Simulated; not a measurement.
Born–Oppenheimer molecular dynamics of CHOSe (4 atoms, charge 0, multiplicity 2). It starts at the highest image of a converged band, a first-order saddle point between two minima.

All numbers below come from UKS PBE0/def2-SVPD.

```
ensemble                      : NVE (velocity Verlet)
time step                     : 0.5 fs
steps asked                   : 200
starting velocities drawn for : 300 K
seed                          : 11011
```

First frame:

```xyz
4
Properties=species:S:1:pos:R:3
O -1.127 0.071 -0.135
C 0.142 -0.029 0.033
Se 1.414 -0.910 0.811
H -0.430 0.868 -0.708
```

Problem. What does the run give?

Solution. All steps were run.

| Property | Result |
| --- | --- |
| steps done | 200 |
| time covered | 100 fs |
| mean temperature over the second half | 4596 K |
| spread of the potential energy over the second half | 74.2 meV per atom |
| mean potential energy of the second half above the start | -278.0 meV per atom |

The conserved energy stayed within 2 meV per atom of its start (net change 0.23 meV per atom), so the integration is sound. The kinetic energy rose, since the run started high on the potential surface and went downhill. It ends in pieces (CO + HSe), so much of that is their flight and rotation, not heat. A run of 0.1 ps of so small a system gives no equilibrium averages.

Problem. What happens to the structure?

Solution. Between its relaxed ends the band would form C2–H4 and break O1–H4. These pairs go: C2–H4 1.30 → 5.13 Å, O1–H4 1.20 → 4.63 Å. In the last frame they stand neither as before nor as after the step (other bonds may differ from the relaxed reactants and products). Also parted: C2–Se3 1.73 → 3.78 Å. It ends as CO + HSe. Pairs count as bonded within 1.25 times the sum of covalent radii (0.12 Å more for H–H). Another seed would give other details.

Problem. How do temperature and energy run in time?

Solution. 
```
time (fs)  T (K)  potential energy less start (eV)  conserved less start (meV/atom)
        0    300                             0.000                             0.00
      8.5    263                             0.010                             0.11
       17   7079                            -1.756                            -0.84
     25.5   2306                            -0.517                             0.27
       34   7308                            -1.817                            -1.40
     42.5   4236                            -1.018                             0.02
       51   4181                            -1.008                            -1.22
     59.5   3111                            -0.727                             0.04
       68   4423                            -1.066                             0.06
     76.5   5058                            -1.234                            -0.97
       85   4582                            -1.107                             0.10
     93.5   4725                            -1.141                             0.83
```

Run time: 11 min on 2 threads of Intel(R) Xeon(R) CPU @ 2.60GHz (Ice Lake), with other jobs on the host, peak memory 0.28 GiB.
